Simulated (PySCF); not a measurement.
Trends in electronic spectra. Method: TDDFT PBE0/def2-SVPD, vertical, gas phase, core orbitals frozen in the response (PySCF). Geometries: PBE0-D3(BJ)/def2-SVP; one conformer of each isolated species. Triplets are in the Tamm–Dancoff approximation. Atoms past krypton carry core potentials; spin–orbit coupling is left out.

Task: Rank by computed HOMO energy, highest first.
A. `[Cl][Ga]([Cl])[Cl]`
B. `[O+]#[C-]->[Ru+]1234(<-[C-]#[O+])([N]=C=S)<-[cH]5[cH]->1[cH]->2[cH-]->3[cH]->45`
C. `C#CC(/C=C(\F)C(C)C)=C/C(=C)F`
D. `N#C[S][Ru+]1234(<-[C-]#[O+])(<-[C-]#[O+])<-[cH]5[cH]->1[cH]->2[cH-]->3[cH]->45`
E. `C=[CH][Zn][CH3]`
F. `FC(F)=CBr`

Result: B (-5.91 eV), C (-6.17 eV), D (-6.61 eV), E (-7.30 eV), F (-7.42 eV), A (-9.58 eV).

| SMILES | HOMO (eV) | LUMO (eV) | gap (eV) | f (S1) | first f ≥ 0.01 (nm) | T1 (eV) | S1 mainly |
| --- | --- | --- | --- | --- | --- | --- | --- |
| [O+]#[C-]->[Ru+]1234(<-[C-]#[O+])([N]=C=S)<-[cH]5[cH]->1[cH]->2[cH-]->3[cH]->45 | -5.91 | -1.73 | 4.17 | 0.001 | 375 | 2.64 | H→L (94%) |
| C#CC(/C=C(\F)C(C)C)=C/C(=C)F | -6.17 | -1.95 | 4.22 | 0.839 | 301 | 2.10 | H→L (97%) |
| N#C[S][Ru+]1234(<-[C-]#[O+])(<-[C-]#[O+])<-[cH]5[cH]->1[cH]->2[cH-]->3[cH]->45 | -6.61 | -2.06 | 4.56 | 0.000 | 283 | 2.66 | H→L (95%) |
| C=[CH][Zn][CH3] | -7.30 | -0.57 | 6.72 | 0.000 | 211 | 4.10 | H→L (98%) |
| FC(F)=CBr | -7.42 | -0.39 | 7.03 | 0.001 | 181 | 4.28 | H→L (98%) |
| [Cl][Ga]([Cl])[Cl] | -9.58 | -2.32 | 7.26 | 0.000 | 197 | 5.50 | H→L (99%) |

H and L stand for HOMO and LUMO.

- `[O+]#[C-]->[Ru+]1234(<-[C-]#[O+])([N]=C=S)<-[cH]5[cH]->1[cH]->2[cH-]->3[cH]->45`: for S1 the Löwdin share of ruthenium is 8% in HOMO and 46% in LUMO.
- `C#CC(/C=C(\F)C(C)C)=C/C(=C)F`: Löwdin shares by element: HOMO carbon 56% or more (atoms not listed hold the other 44%); LUMO carbon 59% or more (atoms not listed hold the other 41%).
- `N#C[S][Ru+]1234(<-[C-]#[O+])(<-[C-]#[O+])<-[cH]5[cH]->1[cH]->2[cH-]->3[cH]->45`: for S1 the Löwdin share of ruthenium is 14% in HOMO and 42% in LUMO.
- `C=[CH][Zn][CH3]`: for S1 the Löwdin share of zinc is 16% in HOMO and 36% in LUMO.
- `FC(F)=CBr`: Löwdin shares by element: HOMO carbon 45%, bromine 39%, fluorine 8% or more; LUMO bromine 63%, carbon 29%, fluorine 4% or more.
- `[Cl][Ga]([Cl])[Cl]`: Löwdin shares by element: HOMO chlorine 100%; LUMO chlorine 60%, gallium 40%.

Run times: 6 timed runs behind this (TDDFT PBE0/def2-SVPD; inputs of 4 to 25 atoms) took 8 s to 8.2 min of wall time each (median 2.3 min), on 1 to 2 threads of various AMD EPYC, Arm Neoverse and Intel Xeon processors (where recorded). Some hosts were shared, so the times are rough.
